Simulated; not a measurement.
All-electron atom: Th38+ in [Kr] 4d10 4f5 7s1 (not the ground configuration). Method: Dirac Kohn-Sham, PBE, spin-unpolarised, spherical densities, point nucleus; open shells fill j = l - 1/2 first; computed with a radial shooting solver on a logarithmic mesh with Libxc functionals.

Unscreened Slater integrals over Kohn-Sham orbitals (cm^-1). Large and small components are both included. Empty in this configuration: 4f7/2.

integral          value
F0(7s1/2,7s1/2)  147220
F0(7s1/2,4f5/2)  201350
G3(7s1/2,4f5/2)  7522.5
F0(7s1/2,4d5/2)  199850
G2(7s1/2,4d5/2)  7807.0
F0(7s1/2,4d3/2)  200400
G2(7s1/2,4d3/2)  7738.6
F0(7s1/2,4f7/2)  201100
G3(7s1/2,4f7/2)  7551.5
F0(4f5/2,4f5/2)  622900
F2(4f5/2,4f5/2)  331020
F4(4f5/2,4f5/2)  216320
F0(4f5/2,4d5/2)  590360
F2(4f5/2,4d5/2)  292750
F4(4f5/2,4d5/2)  189590
G1(4f5/2,4d5/2)  297410
G3(4f5/2,4d5/2)  205160
G5(4f5/2,4d5/2)  150720
F0(4f5/2,4d3/2)  598480
F2(4f5/2,4d3/2)  298420
G1(4f5/2,4d3/2)  311610
G3(4f5/2,4d3/2)  213390
F0(4f5/2,4f7/2)  619330
F2(4f5/2,4f7/2)  329640
F4(4f5/2,4f7/2)  215540
G2(4f5/2,4f7/2)  326320
G4(4f5/2,4f7/2)  213470
G6(4f5/2,4f7/2)  156360
F0(4d5/2,4d5/2)  572220
F2(4d5/2,4d5/2)  291540
F4(4d5/2,4d5/2)  198080
F0(4d5/2,4d3/2)  579200
F2(4d5/2,4d3/2)  294270
G2(4d5/2,4d3/2)  292090
G4(4d5/2,4d3/2)  198530
F0(4d5/2,4f7/2)  587420
F2(4d5/2,4f7/2)  292850
F4(4d5/2,4f7/2)  190150
G1(4d5/2,4f7/2)  300580
G3(4d5/2,4f7/2)  207260
G5(4d5/2,4f7/2)  152250
F0(4d3/2,4d3/2)  586570
F2(4d3/2,4d3/2)  297670
F0(4d3/2,4f7/2)  595390
F2(4d3/2,4f7/2)  298340
G3(4d3/2,4f7/2)  213160
G5(4d3/2,4f7/2)  156080
F0(4f7/2,4f7/2)  615850
F2(4f7/2,4f7/2)  328370
F4(4f7/2,4f7/2)  214850
F6(4f7/2,4f7/2)  157380

The calculation behind this needed 0.14 s of wall time on one thread (processor not recorded).
